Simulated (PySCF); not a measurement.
Several orderings of computed values.

Each SMILES stands for a single optimised conformer of the isolated species, non-relativistic unless stated; the electronic structure was computed with PySCF and density fitting.

Dipoles, sizes and rotational constants follow the conformer. The torsions of the flexible species, by atom-mapped SMILES:
- `[CH2:1]=[CH:2][CH2:3][CH2:4][CH3:5]`: C1–C2–C3–C4 118°, C2–C3–C4–C5 180°
- `[O:1]=[CH:2][c:3]1[p:4][cH:5][n:6][cH:7][c:8]1[SiH3:9]`: O1–C2–C3–P4 180°
- `[CH3:1][Si:2]([OH:3])([OH:4])[SH:5]`: H–O3–Si2–C1 -160°, H–O4–Si2–C1 -75°, H–S5–Si2–C1 -63°
- `[CH2:1]=[CH:2][CH:3]([CH3:4])[CH3:5]`: C1–C2–C3–C4 -119°
- `[CH3:1][NH:2][C@@H:3]([CH3:4])[CH2:5][NH2:6]`: C1–N2–C3–C4 75°, N2–C3–C5–N6 65°, H–N6–C5–C3 -49°, H–N6–C5–C3 -168°
- `[cH:1]1[cH:2][cH:3][c:4]([N:5]2[CH2:6][CH2:7]2)[cH:8][cH:9]1`: C3–C4–N5–C6 -54°

Problem. Rank by lowest singlet excitation, lowest first (TDDFT CAM-B3LYP/def2-SVPD at GFN2-xTB geometries).
A. `C[Si](O)(O)S`
B. `C=CCCC`
C. `C(=CC)(C)C`
D. `[SiH3]c1c(C=O)pcnc1`

Solution. D (3.39 eV), A (6.04 eV), C (6.44 eV), B (7.35 eV).

Problem. By how much do the two ends of that ranking differ?

Solution. By 3.96 eV, between `C=CCCC` and `O=Cc1pcncc1[SiH3]`.

Problem. Rank by electronic spatial extent ⟨r²⟩ about the centre of nuclear charge, highest first (CAM-B3LYP/def2-SVPD at GFN2-xTB geometries).
A. `CC=C(C)C`
B. `C=CCCC`
C. `O[Si](S)(C)O`
D. `C=CC(C)C`
E. `O=Cc1pcncc1[SiH3]`

Solution. E (1553 bohr²), C (695 bohr²), B (627 bohr²), A (535 bohr²), D (517 bohr²).

Problem. By how much do the two ends of that ranking differ?

Solution. By 1036 bohr², between `O=Cc1pcncc1[SiH3]` and `C=CC(C)C`.

Problem. Rank by HOMO–LUMO gap, lowest first (CAM-B3LYP/def2-SVPD at GFN2-xTB geometries).
A. `O=Cc1pcncc1[SiH3]`
B. `C=CCCC`
C. `C[Si](O)(O)S`
D. `CC=C(C)C`

Solution. A (6.80 eV), C (9.19 eV), D (9.35 eV), B (10.23 eV).

Problem. Give the two extremes of that set in kcal/mol.

Solution. `O=Cc1pcncc1[SiH3]`: 157 kcal/mol; `C=CCCC`: 236 kcal/mol.

Problem. Rank by dipole moment, highest first (CAM-B3LYP/def2-SVPD at GFN2-xTB geometries).
A. `CC=C(C)C`
B. `C=CCCC`
C. `O=Cc1pcncc1[SiH3]`
D. `C[Si](O)(O)S`

Solution. C (1.94 D), D (0.86 D), B (0.41 D), A (0.20 D).

Problem. Give the two extremes of that set in atomic units.

Solution. `CC=C(C)C`: 0.08 au; `O=Cc1pcncc1[SiH3]`: 0.76 au.

Problem. Rank by smallest rotational constant, lowest first (GFN2-xTB).
A. `Fc1csc(Cl)p1`
B. `CN[C@@H](C)CN`
C. `O=Cc1pcncc1[SiH3]`
D. `c1ccc(N2CC2)cc1`
E. `C=CCCC`

Solution. C (0.698 GHz), A (0.808 GHz), D (0.971 GHz), B (1.814 GHz), E (2.138 GHz).

Problem. Give the two extremes of that set in cm⁻¹.

Solution. `O=Cc1pcncc1[SiH3]`: 0.0233 cm⁻¹; `C=CCCC`: 0.0713 cm⁻¹.

Timing: 8 timed runs behind this (inputs of 8 to 18 atoms) needed 21 to 60 s of wall time each (median 33 s), on one thread of Arm Neoverse N1 or Arm Neoverse V1 (where recorded). Some hosts were shared with other jobs.
